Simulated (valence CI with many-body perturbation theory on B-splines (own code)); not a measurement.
**E1 transitions of Sg90+**

Level of theory: configuration interaction combined with many-body perturbation theory (CI+MBPT): six valence electrons over a frozen Dirac-Fock core [Ne], radial functions for each j: 9 s, 9 p, 8 d, 6 f, 3 g, 1 h, with the one-electron correlation potential Σ1, the two-electron term Σ2, the three-electron term Σ3, Breit, model QED; selected CI, second order for the rest, scaled by the run's own slope (own B-spline code, finite nucleus).

The last digits are not significant, and no measured levels were compared; by estimate large intervals hold to a few tenths of a per cent, small ones and those within an open d or f shell to about a per cent. Among the levels kept, up to 1500 cm⁻¹ of a level comes from second order outside the variational space, and about a tenth of that is noise between levels of different J, which matters for small intervals.

Lines 151 to 190 of 190 in falling wavelength, among levels below 219.09 Ry, chosen from the strongest by gf and those to the six lowest levels. Wavelengths and rates use the calculated energies. Electric multipoles are in the length gauge with retardation, E1 and E2 with the static RPA response of the core. Weak lines are less certain than strong ones. Lines between different terms over intervals too small for the method are left out, as are lines whose strength nearly cancels. The highest levels of a list are the least certain.

Levels are named by their leading jj configuration (3d3/2^4 stands for four electrons in 3d with j = 3/2), which in mixed levels can hold well under half, so a name can repeat and another be missing. Letters in brackets count levels of one name in rising energy.

```csv
λ vac (nm),Upper,Lower,A (s⁻¹),S (a.u.) with core polarisation,S without
0.4967,(3s 3p1/2^2 3p3/2^3) J=2,(3s^2 3p1/2^2 3p3/2^2) J=2,2.03e+13,6.13e-03,6.19e-03
0.4962,(3s 3p1/2^2 3p3/2^2 3d3/2) J=1 [b],(3s^2 3p1/2^2 3p3/2 3d3/2) J=0,4.21e+11,7.62e-05,7.73e-05
0.4961,(3s 3p1/2^2 3p3/2^2 3d3/2) J=1 [b],(3s^2 3p1/2^2 3p3/2 3d3/2) J=1,7.75e+11,1.40e-04,1.41e-04
0.4953,(3s^2 3p1/2 3p3/2 3d3/2^2) J=2,(3s^2 3p1/2^2 3p3/2 3d3/2) J=1,1.54e+12,4.62e-04,4.66e-04
0.4951,(3s^2 3p1/2 3p3/2 3d3/2^2) J=2,(3s^2 3p1/2^2 3p3/2 3d3/2) J=3,4.00e+11,1.20e-04,1.21e-04
0.4948,(3s^2 3p1/2 3p3/2^2 3d3/2) J=1 [b],(3s^2 3p1/2^2 3p3/2^2) J=0,6.63e+12,1.19e-03,1.20e-03
0.4936,(3s^2 3p1/2 3p3/2^2 3d3/2) J=1 [a],(3s^2 3p1/2^2 3p3/2^2) J=2,4.63e+12,8.25e-04,8.32e-04
0.4931,(3s 3p1/2^2 3p3/2^2 3d3/2) J=1 [b],(3s^2 3p1/2^2 3p3/2 3d3/2) J=2,1.57e+13,2.79e-03,2.81e-03
0.4929,(3s^2 3p1/2 3p3/2 3d3/2^2) J=1,(3s^2 3p1/2^2 3p3/2 3d3/2) J=0,1.84e+12,3.26e-04,3.29e-04
0.4928,(3s^2 3p1/2 3p3/2 3d3/2^2) J=1,(3s^2 3p1/2^2 3p3/2 3d3/2) J=1,4.33e+11,7.66e-05,7.72e-05
0.4924,(3s^2 3p1/2 3p3/2 3d3/2^2) J=2,(3s^2 3p1/2^2 3p3/2 3d3/2) J=2,3.62e+12,1.07e-03,1.08e-03
0.4923,(3s 3p1/2^2 3p3/2^2 3d3/2) J=0,(3s^2 3p1/2^2 3p3/2 3d3/2) J=1,1.99e+13,1.17e-03,1.18e-03
0.4923,(3s^2 3p1/2 3p3/2 3d3/2^2) J=3 [a],(3s^2 3p1/2^2 3p3/2 3d3/2) J=3,1.22e+13,5.05e-03,5.10e-03
0.4912,(3s^2 3p1/2 3p3/2^2 3d3/2) J=2 [a],(3s^2 3p1/2^2 3p3/2^2) J=2,2.01e+11,5.89e-05,5.94e-05
0.4899,(3s^2 3p1/2 3p3/2 3d3/2^2) J=1,(3s^2 3p1/2^2 3p3/2 3d3/2) J=2,6.16e+12,1.07e-03,1.08e-03
0.4898,(3s 3p1/2^2 3p3/2^2 3d3/2) J=2 [b],(3s^2 3p1/2^2 3p3/2 3d3/2) J=1,1.03e+12,2.98e-04,3.02e-04
0.4897,(3s 3p1/2^2 3p3/2^2 3d3/2) J=2 [b],(3s^2 3p1/2^2 3p3/2 3d3/2) J=3,2.07e+13,6.00e-03,6.06e-03
0.4896,(3s^2 3p1/2 3p3/2 3d3/2^2) J=3 [a],(3s^2 3p1/2^2 3p3/2 3d3/2) J=2,4.93e+12,2.00e-03,2.02e-03
0.4892,(3s^2 3p1/2 3p3/2^2 3d3/2) J=3 [a],(3s^2 3p1/2^2 3p3/2^2) J=2,1.19e+12,4.80e-04,4.85e-04
0.4886,(3s^2 3p1/2 3p3/2^2 3d3/2) J=1 [b],(3s^2 3p1/2^2 3p3/2^2) J=2,8.60e+12,1.49e-03,1.50e-03
0.4876,(3s^2 3p1/2 3p3/2 3d3/2^2) J=4,(3s^2 3p1/2^2 3p3/2 3d3/2) J=3,3.00e+13,1.54e-02,1.56e-02
0.4874,(3s^2 3p1/2 3p3/2 3d3/2^2) J=3 [b],(3s^2 3p1/2^2 3p3/2 3d3/2) J=3,1.16e+13,4.63e-03,4.68e-03
0.4870,(3s 3p1/2^2 3p3/2^2 3d3/2) J=2 [b],(3s^2 3p1/2^2 3p3/2 3d3/2) J=2,4.24e+11,1.21e-04,1.22e-04
0.4849,(3s 3p1/2^2 3p3/2^2 3d3/2) J=1 [c],(3s^2 3p1/2^2 3p3/2 3d3/2) J=0,5.09e+13,8.60e-03,8.69e-03
0.4848,(3s^2 3p1/2 3p3/2 3d3/2^2) J=3 [b],(3s^2 3p1/2^2 3p3/2 3d3/2) J=2,6.62e+13,2.61e-02,2.63e-02
0.4848,(3s 3p1/2^2 3p3/2^2 3d3/2) J=1 [c],(3s^2 3p1/2^2 3p3/2 3d3/2) J=1,4.09e+13,6.90e-03,6.98e-03
0.4835,(3s 3p1/2^2 3p3/2^2 3d3/2) J=2 [c],(3s^2 3p1/2^2 3p3/2 3d3/2) J=1,6.60e+13,1.84e-02,1.86e-02
0.4833,(3s 3p1/2^2 3p3/2^2 3d3/2) J=2 [c],(3s^2 3p1/2^2 3p3/2 3d3/2) J=3,7.36e+11,2.05e-04,2.07e-04
0.4827,(3s^2 3p1/2 3p3/2^2 3d3/2) J=2 [b],(3s^2 3p1/2^2 3p3/2^2) J=2,4.32e+12,1.20e-03,1.21e-03
0.4820,(3s 3p1/2^2 3p3/2^2 3d3/2) J=1 [c],(3s^2 3p1/2^2 3p3/2 3d3/2) J=2,3.29e+12,5.46e-04,5.52e-04
0.4807,(3s 3p1/2^2 3p3/2^2 3d3/2) J=2 [c],(3s^2 3p1/2^2 3p3/2 3d3/2) J=2,6.15e+13,1.69e-02,1.70e-02
0.4786,(3s^2 3p1/2 3p3/2^2 3d3/2) J=1 [c],(3s^2 3p1/2^2 3p3/2^2) J=0,1.59e+13,2.58e-03,2.61e-03
0.4781,(3s^2 3p1/2 3p3/2^2 3d3/2) J=3 [b],(3s^2 3p1/2^2 3p3/2^2) J=2,7.96e+13,3.00e-02,3.04e-02
0.4748,(3s^2 3p1/2 3p3/2^2 3d3/2) J=2 [c],(3s^2 3p1/2^2 3p3/2^2) J=2,1.33e+14,3.52e-02,3.56e-02
0.4742,(3s^2 3p1/2 3p3/2^2 3d3/2) J=1 [d],(3s^2 3p1/2^2 3p3/2^2) J=0,1.08e+14,1.71e-02,1.73e-02
0.4728,(3s^2 3p1/2 3p3/2^2 3d3/2) J=1 [c],(3s^2 3p1/2^2 3p3/2^2) J=2,8.80e+13,1.38e-02,1.39e-02
0.4684,(3s^2 3p1/2 3p3/2^2 3d3/2) J=1 [d],(3s^2 3p1/2^2 3p3/2^2) J=2,1.11e+14,1.69e-02,1.70e-02
0.4219,(3s^2 3p1/2 3p3/2^2 3d5/2) J=1,(3s^2 3p1/2^2 3p3/2^2) J=0,7.34e+10,8.17e-06,8.26e-06
0.4213,(3s^2 3p1/2 3p3/2^2 3d5/2) J=3,(3s^2 3p1/2^2 3p3/2^2) J=2,1.10e+10,2.83e-06,2.87e-06
0.4174,(3s^2 3p1/2 3p3/2^2 3d5/2) J=1,(3s^2 3p1/2^2 3p3/2^2) J=2,1.67e+10,1.80e-06,1.82e-06
```

Cost: the calculation behind this took 7.2 min of wall time on one thread of Intel Xeon at 2.3 GHz. The host was shared with other jobs, which can slow a run.
